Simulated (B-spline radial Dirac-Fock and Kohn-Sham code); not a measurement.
# How the binding energies of Th²⁺ add up

System: thorium as Th²⁺, [Rn] 5f1 6d1; nuclear rms radius 5.7848 fm (A = 232).

Input file task.json (cfg lists n, l and occupation; rrms is the nuclear radius in fm):

```json
{"items": [{
  "Z": 90,
  "q": 2,
  "cfg": [[1, 0, 2], [2, 0, 2], [2, 1, 6], [3, 0, 2], [3, 1, 6], [3, 2, 10], [4, 0, 2], [4, 1, 6], [4, 2, 10], [4, 3, 14], [5, 0, 2], [5, 1, 6], [5, 2, 10], [5, 3, 1], [6, 0, 2], [6, 1, 6], [6, 2, 1]],
  "A": 232,
  "rrms": 5.7848,
  "do": ["binding"]
}]}
```

Run with: `python xray_run.py task.json out`

Method: multi-electron Dirac-Fock with separately optimised hole states, Breit and Lamb-shift corrections added in first order. Computed with a radial finite-basis atomic code. Correlation energy is missing from these numbers. Energies are counted from the vacuum level.

All terms are in eV, carry their sign (relaxation lowers the binding energy) and add up to the binding energy; ⟨r⟩ is the mean radius of the orbital in the initial state.

| subshell | −ε (Koopmans) | relaxation | Breit | self-energy | vacuum polarisation | binding energy | ⟨r⟩ (bohr) |
| --- | --- | --- | --- | --- | --- | --- | --- |
| K | 110443.8 | -102.43 | -444.44 | -312.34 | 75.53 | 109660.1 | 0.014 |
| L1 | 20649.3 | -61.26 | -54.40 | -50.26 | 11.67 | 20495.0 | 0.058 |
| L2 | 19869.7 | -66.93 | -90.04 | -3.83 | 1.24 | 19710.1 | 0.048 |
| L3 | 16432.5 | -61.26 | -48.92 | -4.53 | -0.36 | 16317.5 | 0.057 |
| M1 | 5262.5 | -34.44 | -10.57 | -11.79 | 2.71 | 5208.4 | 0.152 |
| M2 | 4909.5 | -35.98 | -17.95 | -1.18 | 0.32 | 4854.7 | 0.143 |
| M3 | 4113.8 | -32.86 | -9.03 | -1.18 | -0.11 | 4070.6 | 0.161 |
| M4 | 3553.7 | -36.49 | -7.82 | 0.78 | -0.12 | 3510.0 | 0.139 |
| M5 | 3391.7 | -35.45 | -5.10 | 0.36 | -0.12 | 3351.4 | 0.144 |
| N1 | 1373.5 | -15.61 | -2.32 | -3.09 | 0.72 | 1353.2 | 0.331 |
| N2 | 1214.5 | -15.74 | -4.08 | -0.24 | 0.08 | 1194.5 | 0.330 |
| N3 | 1006.8 | -14.09 | -1.72 | -0.24 | -0.04 | 990.7 | 0.365 |
| N4 | 751.2 | -14.31 | -1.20 | 0.24 | -0.04 | 735.9 | 0.363 |
| N5 | 712.5 | -13.82 | -0.56 | 0.14 | -0.04 | 698.3 | 0.374 |
| N6 | 376.0 | -14.48 | 0.11 | 0.21 | -0.03 | 361.9 | 0.367 |
| N7 | 366.3 | -14.22 | 0.39 | 0.17 | -0.03 | 352.6 | 0.372 |
| O1 | 322.4 | -6.01 | -0.44 | -0.72 | 0.17 | 315.4 | 0.703 |
| O2 | 259.5 | -5.74 | -0.79 | -0.02 | 0.01 | 252.9 | 0.734 |
| O3 | 212.2 | -5.02 | -0.25 | -0.03 | -0.01 | 206.8 | 0.809 |
| O4 | 116.6 | -4.34 | -0.08 | 0.07 | -0.01 | 112.3 | 0.917 |
| O5 | 109.5 | -4.13 | 0.03 | 0.05 | -0.01 | 105.4 | 0.946 |
| O6,7 | 18.42 | -1.51 | 0.09 | 0.03 | 0.00 | 17.03 | 1.642 |
| P1 | 65.40 | -1.36 | -0.07 | -0.14 | 0.03 | 63.85 | 1.581 |
| P2 | 45.53 | -1.17 | -0.12 | 0.00 | 0.00 | 44.24 | 1.752 |
| P3 | 37.25 | -0.87 | -0.03 | 0.00 | 0.00 | 36.35 | 1.964 |
| P4,5 | 16.79 | -0.19 | 0.01 | 0.01 | 0.00 | 16.61 | 2.965 |

For the deepest level, K (1s), the Breit terms make up -0.405 % of the binding energy, QED -0.216 % and orbital relaxation -0.093 %.

Spin-orbit splittings: 2p 3392.7 eV, 3p 784.1 eV, 3d 158.6 eV, 4p 203.8 eV, 4d 37.68 eV, 4f 9.24 eV, 5p 46.10 eV, 5d 6.80 eV.

Going to the tabulated ground configuration of the next ion removes an electron from P4,5 (6d), computed at 16.61 eV. NIST lists 18.32 ± 0.05 eV as the ionisation energy of this species (semi-empirical), +1.71 eV from the computed value. Where a p, d or f shell is open in either ion the computed value averages over both j values and all terms, while the table refers to the lowest levels; that difference holds spin-orbit splitting (largest in heavy or highly charged ions), term energies where several electrons share open shells, and correlation, and it can reach 10 % or more.
